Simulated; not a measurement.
# One elementary step

Start structure (BN2H4Cl, singlet), relaxed at PBE0-D4/def2-TZVP:

```
atom    x (Å)    y (Å)    z (Å)
  B1  -0.3129   0.2178   0.0710
  N2   0.8027   0.8466  -0.5043
  N3  -0.3758  -1.1438   0.4073
  H4   0.3799  -1.7884   0.2623
 Cl5  -1.7570   1.2230   0.3992
  H6   0.8012   1.8241  -0.7280
  H7   1.6579   0.3698  -0.7252
  H8  -1.1960  -1.5492   0.8177
```

The step: BN₂H₄Cl ([NH2][B]([NH2])[Cl]) → BNHCl ([NH][B][Cl]) + NH₃ (still joined by a long B–N bond); bonds formed: N2–H4; bonds broken: N3–H4; bonds weakened to dative contacts: B1–N2. Program: an electronic-structure code. Basis: def2-TZVPP and def2-QZVPP. Cores are frozen in the correlated methods. Extrapolation: Hartree–Fock as exp(−7.88 √X), correlation as X^−2.97. Energies below are by CCSD(T) at an estimated basis limit (MP2 extrapolated from triple and quadruple zeta, plus CCSD(T) − MP2 in triple zeta).

What are the electronic barrier and the energy of the step, from the start structure to the end structure? (Judge from chemistry; the value comes from the calculation.)

The calculation gives: Barrier 254.3 kJ/mol; step energy 189.5 kJ/mol (uphill); reverse barrier, their difference, 64.8 kJ/mol. Barrier and step energy count from the start structure, the reverse barrier from the end structure.

The saddle point: One imaginary mode of 1549i cm⁻¹.
```
 pair  start (Å)  saddle (Å)  end (Å)
N2–H4       2.78        1.24     1.02
B1–N2       1.40        1.56     1.60
N3–H4       1.00        1.39     2.35
```

Zero-point energy (harmonic, PBE0-D4): ZPE is 155.6 kJ/mol at the start and 144.6 kJ/mol at the saddle, so the barrier goes from 254.3 to 243.3 kJ/mol.

First-order rate constant out of the start structure at 298 K by transition-state theory, with harmonic vibrational free energies alone and no tunnelling: ΔA‡ = 244.5 kJ/mol, so k = (kB T/h) exp(−ΔA‡/kB T) ≈ 10^-30 s⁻¹ (an order of magnitude at best: rotation, the number of equivalent paths and anharmonicity are left out).

T1 diagnostic: at most 0.014.

Labels in which every atom is bracketed show which atoms are joined, not bond orders.

For scale, one of the runs: CCSD(T)/def2-TZVPP, 191 basis functions, launched by `dft run in.yaml --threads 2 --pin off --events-out ev --progress --plain --max-ram 4352MiB`. The run took 64 s on 2 CPU threads of an Arm Neoverse V1 (shared host), with 2.1 GiB of host memory at its peak.
